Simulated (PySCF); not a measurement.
# Levels of U(5+) from EOM-EA-GCCSD

Reference: closed-shell U(6+), [Rn]; one electron is added. Calculated with PySCF 2.14, two-component X2C-1e with screened spin-orbit coupling, dyall-v2z with one added diffuse shell each of s, p, d, f, g type (27s24p18d13f3g, 307 functions); frozen [Xe] 4f14; the 212 highest virtual spinors dropped; of the others 106 kept and the rest restored at second order. No Breit or QED terms. Binding energies in eV.

```
level  Koopmans  second order  EOM-CCSD
5f5/2    59.795        62.703    62.216
5f7/2    58.880        61.677    61.223
6d3/2    50.227        51.717    51.556
6d5/2    49.133        50.418    50.325
7s1/2    43.758        45.217    45.002
```

Electric-dipole lines between these computed levels:

| lower | upper | ΔE (eV) | vacuum wavelength (nm) |
| --- | --- | --- | --- |
| 5f5/2 | 6d3/2 | 10.661 | 116.3 |
| 5f5/2 | 6d5/2 | 11.891 | 104.3 |
| 5f7/2 | 6d5/2 | 10.898 | 113.8 |

In EOM-CCSD the overlap with the one-orbital guess is low for 5f5/2 (weight 0.81). That can mean mixing with two-particle, one-hole states, where second order and EOM-CCSD lose accuracy, or only a rotation among the degenerate components of the shell; the terms of those configurations are not listed.

Quantum defects δ = n − Z_c √(13.6057 eV / E) with Z_c = 6: 5f5/2 2.194, 5f7/2 2.172, 6d3/2 2.918, 6d5/2 2.880, 7s1/2 3.701.

For comparison, the ionisation energy of U(5+) is 62 ± 1.6 eV (semi-empirical (NIST evaluation); NIST Atomic Spectra Database, ionization energies).

Only part of the computed levels is shown.

The highest levels are limited by the diffuse functions of the basis.

The PySCF run behind this lasted 77 s of wall time on 8 threads of Intel Xeon Platinum 8488C. The host was shared with other jobs, which can slow a run. Work shared with other runs, such as the integrals, isn't counted.
